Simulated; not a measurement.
Reaction (formal hydrolysis of the Si–C bond): `C=C[SiH](O)O` + H₂O → `O[SiH](O)O` + `C=C`

Calculated with an electronic-structure code (gas phase, PBE0-D4/def2-TZVP geometries, no zero-point term in ΔE). CCSD(T)/CBS adds triple-zeta CCSD(T) − MP2 to the extrapolated MP2 energy (def2 sets, frozen cores). This one scheme is used for every species. Each species was taken in one conformer, which may not be the lowest.

```csv
species,CCSD(T)/CBS(def2) energy (Eh)
`C=C[SiH](O)O`,-519.23191
H₂O,-76.37941
`O[SiH](O)O`,-517.17167
`C=C`,-78.48111
```

Question: Work out ΔE.

Answer: ΔE = (-517.17167) + (-78.48111) − (-519.23191) − (-76.37941) = -0.04146 Eh = -108.9 kJ/mol.

Largest T1 diagnostic among the species: 0.012.

Leaving LDA and LC-ωPBE aside and taking each functional with its dispersion term where it has one, the values, not all of them listed here, spread over 19.9 kJ/mol, from BHLYP-D4 to revPBE-D4. From BLYP to BHLYP (50 % exact exchange), in def2-TZVPP and without D4, ΔE moves by −7.7 kJ/mol.

Wall-clock times of runs on species here: PBE0-D4/def2-TZVP vibrational analysis (4 runs), 0.8 s to 2.1 min each. They ran on 2 to 4 threads of AMD EPYC 7R13 or Arm Neoverse V2 (where recorded). Some shared hosts; development build.
